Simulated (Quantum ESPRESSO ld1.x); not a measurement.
Md39+, 62 electrons, occupied as [Kr] 4d10 4f14 5s2. Method: Dirac Kohn-Sham, relativistic LDA (MacDonald-Vosko exchange, VWN5 correlation), spin-unpolarised, spherical densities, point nucleus; computed with ld1.x of Quantum ESPRESSO 7.5.

Radial electron density D(r) = 4 pi r^2 rho(r):

| r (bohr) | D(r) (e/bohr) |
|---|---|
| 0.0009424 | 36.67 |
| 0.001071 | 42.47 |
| 0.001217 | 49.01 |
| 0.001384 | 56.32 |
| 0.001572 | 64.43 |
| 0.001787 | 73.32 |
| 0.002031 | 82.95 |
| 0.002309 | 93.21 |
| 0.002624 | 103.9 |
| 0.002982 | 114.9 |
| 0.003389 | 125.9 |
| 0.003852 | 136.3 |
| 0.004378 | 145.9 |
| 0.004976 | 154.1 |
| 0.005656 | 160.3 |
| 0.006428 | 164.3 |
| 0.007306 | 165.5 |
| 0.008303 | 164.1 |
| 0.009437 | 160.3 |
| 0.01073 | 154.8 |
| 0.01219 | 148.9 |
| 0.01385 | 144.1 |
| 0.01575 | 142.0 |
| 0.0179 | 144.0 |
| 0.02034 | 150.9 |
| 0.02312 | 162.1 |
| 0.02628 | 175.7 |
| 0.02986 | 188.5 |
| 0.03394 | 196.9 |
| 0.03858 | 197.9 |
| 0.04384 | 190.9 |
| 0.04983 | 178.5 |
| 0.05664 | 166.4 |
| 0.06437 | 160.7 |
| 0.07316 | 165.1 |
| 0.08315 | 177.7 |
| 0.0945 | 191.0 |
| 0.1074 | 195.0 |
| 0.1221 | 184.1 |
| 0.1387 | 161.4 |
| 0.1577 | 138.2 |
| 0.1792 | 126.0 |
| 0.2037 | 128.2 |
| 0.2315 | 137.2 |
| 0.2631 | 139.8 |
| 0.2991 | 127.6 |
| 0.3399 | 101.9 |
| 0.3863 | 71.30 |
| 0.4391 | 44.36 |
| 0.499 | 25.03 |
| 0.5672 | 12.91 |
| 0.6446 | 5.956 |
| 0.7326 | 2.335 |
| 0.8327 | 0.7314 |
| 0.9464 | 0.1723 |
| 1.076 | 0.02892 |
| 1.222 | 0.003281 |
| 1.389 | 0.0002381 |

D(r) has 4 maxima, at r = 0.00725, 0.0368, 0.105, 0.255 bohr, and minima at 0.0159, 0.0649, 0.187 bohr, inside which lie 2.13, 10.76, 30.65 electrons.

Timing: the run behind this needed 0.76 s (wall time) on one thread of Intel Xeon at 2.6 GHz. The host was shared with other jobs, which can slow a run.
